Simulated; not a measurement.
Reactions of CH₆AlBrSi (`[SiH3][CH2][AlH][Br]`).

Gas-phase electronic energies from the program, PBE0-D4/def2-TZVP geometries. CCSD(T)/CBS adds triple-zeta CCSD(T) − MP2 to the extrapolated MP2 energy (def2 sets, frozen cores). This one scheme is used for every species. For Br, Se outer-core shells are correlated without core-valence functions, which leaves a few kJ/mol of doubt a bond. Scalar relativity is left out up to krypton. One conformer a species, not always the lowest.

Order these by ΔE at CCSD(T)/CBS, lowest first. (Best estimate.)
A. `[SiH3][CH2][AlH][Br]` + `C=C[Si](N)(O)Cl` → `C=C[Si](N)(Cl)O[SiH3]` + `[CH3][AlH][Br]`
B. `[SiH3][CH2][AlH][Br]` + `FC([SiH3])Cl` → `[F][AlH][Br]` + `[SiH3]CC([SiH3])Cl`
C. `[SiH3][CH2][AlH][Br]` + `[CH3][AlH][OH]` → `[CH3][AlH][O]C[SiH3]` + `[AlH2][Br]`
D. `[SiH3][CH2][AlH][Br]` + `C=CS[SiH3]` → `[SiH3][CH2][AlH][S][SiH3]` + `C=CBr`
E. `[SiH3][CH2][AlH][Br]` + H₂Se → `[SiH3]C[SeH]` + `[AlH2][Br]`
F. `[SiH3][CH2][AlH][Br]` + `Br[SiH2]Br` → `[Br][AlH][Br]` + `[SiH3]C[SiH2]Br`
G. `[SiH3][CH2][AlH][Br]` + H₂ → `[AlH2][Br]` + `C[SiH3]`
H. `[SiH3][CH2][AlH][Br]` + `C[SiH2]N` → `N[SiH2][SiH3]` + `C[CH2][AlH][Br]`

B (-53.2 kcal/mol), A (-23.3 kcal/mol), F (-16.0 kcal/mol), G (-0.2 kcal/mol), D (+12.7 kcal/mol), E (+16.0 kcal/mol), H (+17.9 kcal/mol), C (+33.0 kcal/mol).

Largest T1 diagnostic: 0.012, for `[CH3][AlH][O]C[SiH3]`.

Wall-clock times of runs on species here (2 to 15 atoms): PBE0-D4/def2-TZVP relaxation (23 runs), 0.15 s to 2.7 min each on 2 to 4 threads, plus one NVIDIA H100 GPU for 3 of the runs; PBE0-D4/def2-TZVP vibrational analysis (16 runs), 0.15 s to 5.4 min each on 2 to 4 threads. They ran on various AMD EPYC and Arm Neoverse processors (where recorded). Some hosts and some GPUs were shared, so the times are rough. The program was a development build.
